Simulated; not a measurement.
Results of a calculation; reference values are marked as such.
All-electron atom: the neodymium ion Nd+ in [Xe] 4f4 6s1. Level of theory: scalar-relativistic Kohn-Sham, BLYP, spin-polarised, spherical densities, finite nucleus; open shells are filled with parallel spins first (spin-orbit coupling, left out, can overturn this in heavy ions); Fermi nuclear charge, rms radius 4.9123 fm (a radial shooting solver on a logarithmic mesh with Libxc functionals).

Normalised radial functions P(r) = r R(r), r in bohr:

```
   r/bohr * 4f up, o 4f down (the largest magnitude, 0.96, reaches the edge; | marks zero, & curves that meet)
0.0008379 &
0.0009755 &
 0.001136 &
 0.001322 &
 0.001539 &
 0.001792 &
 0.002086 &
 0.002448 &
  0.00285 &
 0.003317 &
 0.003862 &
 0.004496 &
 0.005234 &
 0.006093 &
 0.007094 &
 0.008258 &
 0.009614 &
  0.01119 &
  0.01303 &
  0.01529 &
   0.0178 &
  0.02072 &
  0.02412 &
  0.02808 &
  0.03269 &
  0.03806 &
  0.04431 &
  0.05158 &
  0.06005 |&
  0.06991 |&
  0.08138 | &
  0.09474 | &
   0.1112 |   &
   0.1294 |    o*
   0.1507 |       &
   0.1754 |          o*
   0.2042 |               &
   0.2377 |                    &
   0.2768 |                          &
   0.3222 |                                o*
   0.3751 |                                       o*
   0.4367 |                                             o*
   0.5084 |                                                 o *
   0.5918 |                                                    o*
    0.689 |                                                     o*
   0.8085 |                                                   o*
   0.9412 |                                               o *
    1.096 |                                           o*
    1.276 |                                      &
    1.485 |                                &
    1.729 |                          &
    2.013 |                    *o
    2.343 |               * o
    2.728 |           * o
    3.175 |        *o
    3.697 |     * o
    4.303 |   *o
     5.05 | *o
    5.879 |*o
    6.844 |&
    7.968 *o
    9.276 &
     10.8 &
    12.57 &
```

4f up: eigenvalue -8.269 eV, 0 radial nodes, <r> = 1.09 bohr, 90 % of the charge inside 1.93 bohr. 4f down (empty): eigenvalue -5.783 eV, 0 radial nodes, <r> = 1.17 bohr, 90 % of the charge inside 2.12 bohr.

Cost: the run behind this took 0.2 s of wall time on one thread (processor not recorded).
